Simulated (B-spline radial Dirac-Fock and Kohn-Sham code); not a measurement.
## X-ray scattering factor of Ho

System: neutral holmium in the configuration [Xe] 4f10 6s2 6p1 (not the ground configuration).

Input of the calculation (task.json; shells as n, l, electrons):

```json
{"items": [{
  "Z": 67,
  "q": 0,
  "cfg": [[1, 0, 2], [2, 0, 2], [2, 1, 6], [3, 0, 2], [3, 1, 6], [3, 2, 10], [4, 0, 2], [4, 1, 6], [4, 2, 10], [4, 3, 10], [5, 0, 2], [5, 1, 6], [6, 0, 2], [6, 1, 1]],
  "A": 165,
  "rrms": 5.2022,
  "do": ["scatter"],
  "s": [0.0, 0.03, 0.04, 0.05, 0.06, 0.08, 0.11, 0.14, 0.17, 0.22, 0.29, 0.37, 0.47, 0.6, 0.77, 0.99, 1.26, 1.62, 2.08, 2.66, 3.41, 4.37, 5.6],
  "pz": [0, 0.1, 0.2, 0.3, 0.4, 0.5, 0.6, 0.8, 1.0, 1.2, 1.4, 1.6, 1.8, 2.0, 2.5, 3.0, 4.0, 5.0, 7.0, 10.0, 15.0, 20.0, 30.0, 40.0, 60.0, 100.0],
  "hv_scatter": [2000, 8047.8, 17479.3, 20000, 30000, 50000, 100000, 500000]
}]}
```

Launch: `python xray_run.py task.json out`

Level of theory: relativistic Hartree-Fock (Dirac-Fock) wave functions, averaged over the configuration; a radial B-spline solver. f₀ is the Fourier transform of the spherical electron density, S the Waller-Hartree incoherent function, and s = sin θ/λ. The electron scattering factor follows from the Mott-Bethe formula f_e = 0.023934 Å⁻¹·(Z − f₀)/s².

| s (Å⁻¹) | f₀ | S | f_e (Å) |
| --- | --- | --- | --- |
| 0 | 67.000 | 0.000 | – |
| 0.03 | 66.391 | 0.832 | 16.199 |
| 0.04 | 65.954 | 1.381 | 15.648 |
| 0.05 | 65.433 | 1.992 | 15.001 |
| 0.06 | 64.850 | 2.625 | 14.291 |
| 0.08 | 63.577 | 3.870 | 12.803 |
| 0.11 | 61.585 | 5.578 | 10.711 |
| 0.14 | 59.617 | 7.153 | 9.015 |
| 0.17 | 57.674 | 8.681 | 7.723 |
| 0.22 | 54.407 | 11.156 | 6.227 |
| 0.29 | 49.787 | 14.388 | 4.899 |
| 0.37 | 44.781 | 17.790 | 3.885 |
| 0.47 | 39.354 | 21.560 | 2.995 |
| 0.6 | 33.642 | 25.606 | 2.218 |
| 0.77 | 27.818 | 30.034 | 1.582 |
| 0.99 | 22.365 | 34.943 | 1.090 |
| 1.26 | 18.196 | 40.062 | 0.736 |
| 1.62 | 14.976 | 45.398 | 0.474 |
| 2.08 | 11.873 | 49.959 | 0.305 |
| 2.66 | 8.571 | 53.727 | 0.198 |
| 3.41 | 6.036 | 57.067 | 0.125 |
| 4.37 | 4.690 | 59.943 | 0.078 |
| 5.6 | 3.643 | 62.296 | 0.048 |

f₀ starts at the number of electrons, 67, and has fallen to half at s ≈ 0.60 Å⁻¹. The sum of ⟨r²⟩ over the electrons is 96.24 bohr². It fixes the forward electron scattering factor, f_e(0) = (a₀/3)Σ⟨r²⟩ = 16.976 Å.
